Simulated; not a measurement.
Program: an electronic-structure code.

Input:

```yaml
accuracy: low
crystal:
  lattice:
    - [5.727565, 0.0, 0.0]
    - [4.295674, 7.440325, 0.0]
    - [0.0, 0.0, 18.676537]
  atoms:
    - { symbol: Al, position: [0.1666667, 0.1111111, 0.0535431] }
    - { symbol: Al, position: [0.6666667, 0.1111111, 0.0535431] }
    - { symbol: Al, position: [0.1666667, 0.4444444, 0.0535431] }
    - { symbol: Al, position: [0.6666667, 0.4444444, 0.0535431] }
    - { symbol: Al, position: [0.1666667, 0.7777778, 0.0535431] }
    - { symbol: Al, position: [0.6666667, 0.7777778, 0.0535431] }
    - { symbol: Al, position: [-0.1666667, 0.2222222, 0.1787413] }
    - { symbol: Al, position: [0.3333333, 0.2222222, 0.1787413] }
    - { symbol: Al, position: [-0.1666667, 0.5555556, 0.1787413] }
    - { symbol: Al, position: [0.3333333, 0.5555556, 0.1787413] }
    - { symbol: Al, position: [-0.1666667, 0.8888889, 0.1787413] }
    - { symbol: Al, position: [0.3333333, 0.8888889, 0.1787413] }
    - { symbol: Al, position: [0.0, 0.0, 0.3039395] }
    - { symbol: Al, position: [0.5, 0.0, 0.3039395] }
    - { symbol: Al, position: [0.0, 0.3333333, 0.3039395] }
    - { symbol: Al, position: [0.5, 0.3333333, 0.3039395] }
    - { symbol: Al, position: [0.0, 0.6666667, 0.3039395] }
    - { symbol: Al, position: [0.5, 0.6666667, 0.3039395] }
    - { symbol: C, position: [0.2431442, 0.3386363, 0.5737279] }
    - { symbol: H, position: [0.2707454, 0.4482602, 0.5544524] }
    - { symbol: H, position: [0.0513741, 0.3563402, 0.5544524] }
    - { symbol: H, position: [0.4070452, 0.2102441, 0.5544524] }
    - { symbol: H, position: [0.2431442, 0.3386363, 0.6320899] }
basis:
  ecutwfc: 420.0
kpoints:
  mp_grid: { grid: [3, 2, 1] }
hamiltonian:
  xc: lda
scf:
  occupations: { method: fermi_dirac, width: 0.1 }
  lower_state_search: "off"
  max_iter: 76
md:
  timestep: 0.5
  n_steps: 25
  ensemble: nvt_langevin
  initial_velocities: zero
  seed: 52901
  initial_site_velocities:
    - { site: 18, velocity: [0.0, 0.0, -0.021935] }
    - { site: 19, velocity: [0.0, 0.0, -0.021935] }
    - { site: 20, velocity: [0.0, 0.0, -0.021935] }
    - { site: 21, velocity: [0.0, 0.0, -0.021935] }
    - { site: 22, velocity: [0.0, 0.0, -0.021935] }
  constraints: [{ sites: [0, 1, 2, 3, 4, 5] }]
  temperature_schedule: [{ n_steps: 500, end_temperature: 100.0 }]
```

Command:

```bash
$ dft run input.yaml --threads 1 --pin off --max-ram 3072MiB --backend cpu --events-out ev --progress --plain --runs-dir out
```

Q: Does this input run?

A: The program refused the input.

```
Error: 2 input errors — fix all and re-run
  1. invalid value for `md.temperature`: is required — the nvt_* ensembles, npt_langevin and the maxwell_boltzmann velocity draw need a target temperature in K
  2. invalid value for `md.initial_site_velocities`: a typed velocity only applies to ensemble: nve — a thermostat acts on every atom and takes it away within about 1/md.friction (nvt_langevin, npt_langevin) or a few md.nose_hoover.tau (nvt_nose_hoover); run nve, or drop the list
```

The LDA dynamics run behind this (23 atoms in its input) lasted 0.02 s of wall time on one thread of Arm Neoverse V2. The host was shared, and the program was a development build.
